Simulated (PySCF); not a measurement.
Geometry:
```tsv
atom	x (Å)	y (Å)	z (Å)
Cu1	-0.200	-0.046	1.105
O2	1.339	0.649	2.055
C3	1.832	1.795	1.823
C4	3.053	2.140	2.638
C5	1.349	2.739	0.906
C6	0.202	2.602	0.089
C7	-0.172	3.792	-0.757
N8	-0.552	1.526	0.049
H9	2.792	2.111	3.707
H10	3.822	1.369	2.478
H11	3.469	3.126	2.395
H12	1.893	3.680	0.829
H13	0.710	4.205	-1.268
H14	-0.583	4.592	-0.121
H15	-0.925	3.530	-1.514
H16	-1.341	1.627	-0.582
C17	-0.517	-1.905	1.784
C18	-1.383	-1.628	0.729
Si19	-1.049	-2.146	-1.052
C20	-1.859	-3.818	-1.359
C21	0.810	-2.268	-1.314
C22	-1.770	-0.873	-2.235
H23	0.429	-2.434	1.624
H24	-0.844	-1.847	2.829
H25	-2.409	-1.328	0.989
H26	-1.687	-4.156	-2.394
H27	-1.453	-4.582	-0.678
H28	-2.948	-3.767	-1.198
H29	1.300	-1.298	-1.130
H30	1.032	-2.568	-2.350
H31	1.271	-3.014	-0.647
H32	-2.833	-0.678	-2.022
H33	-1.219	0.076	-2.158
H34	-1.696	-1.224	-3.277
```

Geometry: PBE0-D3(BJ)/def2-SVP; GIAO absolute shieldings from PySCF 2.14, gas phase, non-relativistic, averaged over equivalent atoms.

At PBE0/pcSseg-1 (pcSseg-2 on Cu) (401 basis functions):
```tsv
atoms	σ (ppm)
Cu1	144.3
O2	10.7
C3	-4.6
C6	10.8
C5	87.8
C18	92.5
C17	99.3
C7	153.2
C4	155.3
C20/C21/C22	184.7
N8	65.6
H16	25.38
H12	26.43
H25	27.15
H23/H24	27.17
H9/H10/H11	29.35
H13/H14/H15	29.35
H26/H27/H28/H29/H30/H31/H32/H33/H34	31.16
Si19	357.2
```

**Question.** Estimate the result of repeating the calculation with B3LYP/pcSseg-1 (pcSseg-2 on Cu).

**Answer.** 
| atoms | σ at B3LYP/pcSseg-1 (pcSseg-2 on Cu) | change |
| --- | --- | --- |
| Cu1 | 135.1 | -9.2 |
| O2 | 4.4 | -6.3 |
| C3 | -10.8 | -6.2 |
| C6 | 4.6 | -6.2 |
| C5 | 82.3 | -5.5 |
| C18 | 85.9 | -6.6 |
| C17 | 93.9 | -5.4 |
| C7 | 147.7 | -5.5 |
| C4 | 149.9 | -5.4 |
| C20/C21/C22 | 179.5 | -5.2 |
| N8 | 58.6 | -7.0 |
| H16 | 25.51 | +0.13 |
| H12 | 26.63 | +0.20 |
| H25 | 27.31 | +0.16 |
| H23/H24 | 27.34 | +0.17 |
| H9/H10/H11 | 29.47 | +0.12 |
| H13/H14/H15 | 29.48 | +0.13 |
| H26/H27/H28/H29/H30/H31/H32/H33/H34 | 31.28 | +0.12 |
| Si19 | 343.1 | -14.1 |

The largest change is at Si19 (silicon bonded to 4 C). Cost: 401 basis functions. The order of the carbon signals is the same at both levels.

Wall time of the runs with 34 atoms in the input: B3LYP/pcSseg-1 Cu:pcSseg-2 NMR shielding, 1.7 min; PBE0/pcSseg-1 Cu:pcSseg-2 NMR shielding, 2.3 min. They ran on 2 threads of Intel Xeon 6975P-C. Each time covers all that its run computed. The hosts were shared, so the times are rough.
